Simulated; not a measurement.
# Interaction energy ladder

The pair of F⁻ (SMILES [F-], atom 1) and CH$_{2}$O$_{2}$ (SMILES OC=O, atoms 2–6), both closed shells, in one local arrangement (a lower one may exist), relaxed at PBE0-D4/def2-TZVPD:

```xyz
6
angstrom
F 0.6359 -0.4243 -2.3261
O 0.7073 0.1284 1.0093
C -0.2838 0.0277 0.0689
O -1.4323 0.1543 0.4384
H 0.2371 0.2938 1.8428
H 0.1357 -0.1800 -1.0333
```

Program: an electronic-structure code. Basis: def2-TZVPPD, with def2-QZVPPD for the basis limit. Cores are frozen in the correlated methods. B3LYP uses VWN-RPA correlation. Extrapolation: Hartree–Fock as exp(−7.88 √X), correlation as X^−2.97. Interaction energies count from these two fragments, frozen as in the pair, with the counterpoise correction; negative means bound.

Q: What is the interaction energy by CCSD(T) at an estimated basis limit (MP2 extrapolated from triple and quadruple zeta, plus CCSD(T) − MP2 in triple zeta)? (Judge from chemistry; the value comes from the calculation.)

A: Computed: -115.7 kJ/mol. Hartree–Fock alone gives -110.0 kJ/mol at the basis limit. It counts from the two fragments frozen as in the pair.

The same quantity by other methods in triple zeta, and each one's difference from that estimate:
```csv
method,E_int (kJ/mol),difference
PBE-D4,-117.3,-1.6
revPBE-D4,-109.1,6.5
BLYP-D4,-110.0,5.7
r2SCAN-D4,-120.0,-4.3
B97M-V,-113.9,1.8
PBE0-D4,-122.2,-6.5
B3LYP-D4,-116.7,-1.1
HSE06-D4,-122.3,-6.7
wB97X-V,-115.2,0.5
wB97M-V,-117.3,-1.6
B2PLYP,-111.2,4.5
HF,-109.5,6.1
MP2,-106.9,8.7
CCSD,-109.8,5.9
CCSD(T),-109.7,6.0
```
Differences are method less estimate.

Q: Which atoms make the shortest contact between the fragments?

A: F1 and H6, 1.41 Å apart.

Energy to bend the free fragments (PBE0-D4 minima) into their shapes in the pair, CCSD(T)/def2-TZVPPD: CH$_{2}$O$_{2}$ 23.5 kJ/mol. This must be added to the interaction energy to get the binding energy from relaxed fragments.

Basis-set superposition shift (counterpoise-corrected less uncorrected): CCSD(T) 5.4; MP2 5.3; HF 0.2; PBE0-D4 0.3; wB97M-V 0.2 kJ/mol.

No T1 diagnostic of these runs exceeds 0.023.

For scale, one of the runs: CCSD(T)/def2-TZVPPD, 191 basis functions, launched by `dft run in.yaml --threads 2 --pin off --events-out ev --progress --plain --max-ram 5222MiB`. Time: 87 s of wall clock on 2 CPU threads of an Arm Neoverse V2; the host was shared. Peak host memory: 2.3 GiB.
